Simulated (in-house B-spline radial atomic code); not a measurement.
RPA and G0W0 on wB97X: Fr4+

Configuration [Xe] 4f14 5d10 6s2 6p3, highest spin, mean-field start wB97X. Computed with an all-electron radial atomic-structure program (B-spline basis): all electrons, scalar-relativistic (spin-free one-electron X2C), finite nucleus, each spin shell either full or empty, empty states to l = 9 with an (l + 1/2)⁻⁴ tail; G0W0 by contour deformation at full frequency.

Without the two-electron picture change, the correlation of inner shells comes somewhat too large for so heavy an element.

Spin-orbit coupling, left out, splits p levels strongly here.

Command:
```bash
python run_gw.py task.json out
```
Settings (radii: box in bohr, nucleus in fm):
```
Z                        87
electrons                83
configuration            [Xe] 4f14 5d10 6s2 6p3
hamiltonian              x2c
method                   wb97x
lmax                     9
rms_radius               5.6951
spin_polarised           True
box_radius               11.96
intervals                67
```

Time taken, with all properties: 19 s on 1 thread of Arm Neoverse N1, with other jobs on the host.

Energies (hartree):

```tsv
term	value
mean-field total	-24263.05556
Hartree-Fock functional on these orbitals	-24255.07888
direct second order	-8.293
second-order exchange	2.053
SOSEX correction	1.9518
```

**Question.** What is the RPA correlation energy, and what remains with SOSEX?

**Answer.** RPA gives -7.3979 hartree (-2.43 eV per electron); RPA + SOSEX gives -5.4461, and the second-order doubles -6.24 hartree (no singles). SOSEX takes back 26 % of the RPA value.

Quasi-particle levels (eV):

```
  level  occupied  mean field  Σx - vxc     Σc  QP weight     G0W0
  6p up       yes      -52.34     -1.47      ?          ?        ?
6s down       yes      -68.39      1.01  -2.66      0.965   -70.04
5d down       yes     -102.67     -5.24   0.54      0.928  -107.37
6p down        no      -42.60      3.73  -2.32      0.964   -41.19
```

G0W0 = mean field + (Σx - vxc) + Σc, with Σc (partial-wave tail included) taken at the quasi-particle energy. Only the outer levels were computed. Levels of low weight are left out.

**Question.** Where does G0W0 put 6p up?

**Answer.** At -54.62 eV, with Σc = -0.82 eV and a quasi-particle weight of 0.966. The tabulated removal energy is 50 ± 1.9 eV (NIST, tabulated theory); the calculation leaves out spin-orbit coupling, Breit and QED terms, and what these don't explain is the method's own error.
